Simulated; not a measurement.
Es XV, configuration [Hg] 5f4 6p1. All-electron calculation, Dirac Kohn-Sham, LDA (Slater exchange, Perdew-Wang correlation), spin-unpolarised, spherical densities, point nucleus; open shells fill j = l - 1/2 first. Program: a radial shooting solver on a logarithmic mesh with Libxc functionals.

Normalised radial functions P(r) = r R(r) (large component), r in bohr:

r	5p1/2
0.0007777	0.0348
0.001037	0.0441
0.001373	0.0559
0.001831	0.0719
0.002442	0.0934
0.00323	0.1212
0.004309	0.1592
0.005701	0.2073
0.007604	0.2694
0.01006	0.3401
0.01342	0.4146
0.01775	0.4691
0.02368	0.4695
0.03158	0.3629
0.04179	0.1183
0.05574	-0.2538
0.07375	-0.5847
0.09836	-0.6183
0.1301	-0.1593
0.1736	0.5993
0.2297	0.9309
0.3063	0.2938
0.4086	-0.9129
0.5406	-1.5689
0.721	-1.2529
0.954	-0.5714
1.272	-0.1387
1.684	-0.0172
2.245	-0.0008
2.971	0.0000
3.963	0.0000

5p1/2: eigenvalue -598.54 eV, 3 radial nodes at r = 0.0461, 0.139, 0.330 bohr, <r> = 0.590 bohr, 90 % of the charge inside 0.836 bohr.

The run behind this took 0.16 s of wall time on one thread (processor not recorded).
